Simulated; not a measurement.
Reactions of `[CH3][GaH][BH]N`.

Isolated molecules relaxed with PBE0-D4/def2-TZVP; ΔE leaves out vibrations. CCSD(T)/CBS is the MP2 limit (def2-TZVPP, def2-QZVPP) plus CCSD(T) − MP2 in def2-TZVPP, frozen cores. This one scheme is used for every species, atoms too. For atomizations the MP2-based limit and the directly extrapolated one differ by several kJ/mol either way, and by 10 to 25 for some Ge, Se and Sn compounds, so smaller differences from it don't rank the levels. Open shells (•) are unrestricted, without spin–orbit coupling. Spin–orbit coupling would lower the free atoms: a little for B, C; clearly for Ga. For Ga outer-core shells are correlated without core-valence functions, so the limit isn't a true one: a few kJ/mol of doubt a bond, and 10 to 20 or more in all where bonds break to atoms. Scalar relativity is left out up to krypton. Each species was taken in one conformer, which may not be the lowest.

```csv
reaction,HF/CBS(def2) (kcal/mol)
`[CH3][GaH][BH]N` + CH₄ → `C[BH][GaH][CH3]` + NH₃,33.2
`[CH3][GaH][BH]N` + `C=N` → `C=[N][GaH][CH3]` + `BN`,-15.6
`[CH3][GaH][BH]N` + `OCF` → `[CH3][GaH][O]CF` + `BN`,-28.1
`[CH3][GaH][BH]N` → B• + C• + Ga• + 7 H• + N•,654.5
`[CH3][GaH][BH]N` + `[CH3][AlH][OH]` → `[CH3][AlH][O]BN` + `[CH3][GaH2]`,-41.0
`[CH3][GaH][BH]N` + `O[SiH3]` → `NBO[SiH3]` + `[CH3][GaH2]`,-40.9
`[CH3][GaH][BH]N` + CH₃NH₂ → `CNBN` + `[CH3][GaH2]`,-32.1
`[CH3][GaH][BH]N` + H₂S → `NBS` + `[CH3][GaH2]`,-23.7
`[CH3][GaH][BH]N` + `SS` → `[CH3][GaH][S]S` + `BN`,-31.8
`[CH3][GaH][BH]N` + NH₃ → `NBN` + `[CH3][GaH2]`,-32.1
```

Problem. Give the CCSD(T)/CBS values in the same order. (Best estimate.)

Solution. The program gave: 33.2, -13.0, -24.3, 884.7, -32.1, -33.0, -27.1, -20.0, -30.6, -25.4 kcal/mol.

Largest T1 diagnostic: 0.015, for `C=[N][GaH][CH3]`.

Wall-clock times of runs on species here (3 to 12 atoms): PBE0-D4/def2-TZVPP single point (21 runs), 0.25 to 3.9 s each on 2 to 4 threads; CCSD(T)/def2-QZVPP single point (6 runs), 4.8 to 21 s each on 2 threads; CCSD(T)/def2-TZVPP single point (21 runs), 0.3 s to 5.2 min each on 2 to 4 threads, plus one NVIDIA H100 GPU for one of the runs; PBE0-D4/def2-TZVP vibrational analysis (16 runs), 1.7 s to 2.6 min each on 2 to 4 threads. They ran on various AMD EPYC and Arm Neoverse processors (where recorded). Some hosts and some GPUs were shared, so the times are rough. The program was a development build.
